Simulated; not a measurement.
Basis sets compared for Cu(acnac)(AsMe3) (C₈H₁₇AsCuNO). Charge 0, multiplicity 1. Geometry PBE-D4/def2-SVP. The program on 4 threads of Arm Neoverse V2 on a shared host; times are rough, and most runs start from earlier orbitals.

Cartesian coordinates in Å:
```
Cu 0.570 -0.062 0.333
O -0.877 0.476 -0.967
C -0.660 1.392 -1.834
C -1.824 1.701 -2.762
C 0.544 2.122 -2.000
C 1.743 1.999 -1.248
C 2.888 2.933 -1.596
N 1.925 1.138 -0.247
H -1.600 2.495 -3.501
H -2.119 0.776 -3.302
H -2.704 2.006 -2.158
H 0.553 2.874 -2.801
H 2.737 3.440 -2.567
H 3.849 2.378 -1.638
H 2.995 3.717 -0.817
H 2.865 1.214 0.157
As -0.352 -1.688 1.601
C -0.654 -1.403 3.525
C -2.187 -2.068 1.007
C 0.391 -3.510 1.633
H -1.223 -2.246 3.965
H -1.219 -0.462 3.663
H 0.323 -1.306 4.037
H -2.757 -1.120 1.028
H -2.146 -2.409 -0.045
H -2.680 -2.832 1.640
H 0.478 -3.879 0.593
H 1.402 -3.484 2.084
H -0.259 -4.192 2.215
```

Binding counts from free atoms (Cu doublet, O triplet, C triplet, N quartet, H doublet, As quartet) in the same basis, without a counterpoise term.

```csv
level,functions,energy (Eh),HOMO (eV),LUMO (eV),binding per atom (eV),wall time
PBE-D4/def2-SVP,288,-4319.5723,-3.62,-0.96,4.26,7.5 s
PBE0-D4/def2-SVP,288,-4319.6855,-5.08,-0.05,4.16,12 s
```

Estimate the rows for PBE-D4/def2-TZVP, PBE0-D4/def2-TZVP.


```json
{"level": "PBE-D4/def2-TZVP", "functions": "505", "energy (Eh)": "-4320.5891", "HOMO (eV)": "-3.91", "LUMO (eV)": "-1.23", "binding per atom (eV)": "4.20", "wall time": "17 s"}
{"level": "PBE0-D4/def2-TZVP", "functions": "505", "energy (Eh)": "-4320.6837", "HOMO (eV)": "-5.31", "LUMO (eV)": "-0.30", "binding per atom (eV)": "4.11", "wall time": "39 s"}
```
